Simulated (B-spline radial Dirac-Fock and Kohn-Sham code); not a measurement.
The computed values come from a radial finite-basis atomic code: independent-particle radiative and Coulomb Auger rates from relativistic LDA hole-state orbitals, with Dirac-Fock energies. Free neutral atoms.

Question: Order these holes by natural width, smallest first.
A. Eu M5 (3d5/2)
B. Rg M5 (3d5/2)
C. Zr M4 (3d3/2)
D. No M4 (3d3/2)
E. Fl L2 (2p1/2)

Answer: C (0.0863 eV), A (0.984 eV), D (5.14 eV), B (6.18 eV), E (19.7 eV).
